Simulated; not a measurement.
Reactions of AlBrH3N, SMILES `[NH2][AlH][Br]`.

Isolated molecules relaxed with PBE0-D4/def2-TZVP; ΔE leaves out vibrations. CCSD(T)/CBS adds triple-zeta CCSD(T) − MP2 to the extrapolated MP2 energy (def2 sets, frozen cores). This one scheme is used for every species. Functionals use def2-TZVPP. No spin–orbit coupling; open shells (•) take unrestricted orbitals. For Br, Se outer-core shells are correlated without core-valence functions, which leaves a few kJ/mol of doubt a bond. Scalar relativity is left out up to krypton. Each species was taken in one conformer, which may not be the lowest.

| reaction | RPA@PBE/def2-TZVPP (kJ/mol) | PBE-D4 (kJ/mol) | revPBE-D4 (kJ/mol) | ωB97M-V (kJ/mol) | CCSD(T)/CBS(def2) (kJ/mol) |
| --- | --- | --- | --- | --- | --- |
| `[NH2][AlH][Br]` + H₂Se → `[NH2][AlH][SeH]` + HBr | 45 | 42 | 42 | 49 | 46 |
| `[NH2][AlH][Br]` + NH₃ → `[NH2][AlH][NH2]` + HBr | 76 | 82 | 81 | 82 | 83 |
| `[NH2][AlH][Br]` + `[OH]`• → `[NH2][Al][Br]`• + H₂O | -130 | -173 | -163 | -140 | -154 |
| `[NH2][AlH][Br]` + `CNC` → `C[N](C)[AlH][NH2]` + HBr | 77 | 83 | 80 | 86 | 86 |
| `[NH2][AlH][Br]` + `C=S` → `[NH2][AlH][CH]=S` + HBr | 150 | 150 | 149 | 159 | 159 |

Largest T1 diagnostic: 0.016, for `C=S`.

Wall-clock times of runs on species here (2 to 14 atoms): revPBE-D4/def2-TZVPP single point (13 runs), 0.2 to 2.3 s each; PBE0-D4/def2-TZVP vibrational analysis (13 runs), 0.8 s to 2.1 min each. They ran on 2 to 4 threads of various AMD EPYC, Arm Neoverse and Intel Xeon processors (where recorded). Some hosts were shared, so the times are rough. The program was a development build.
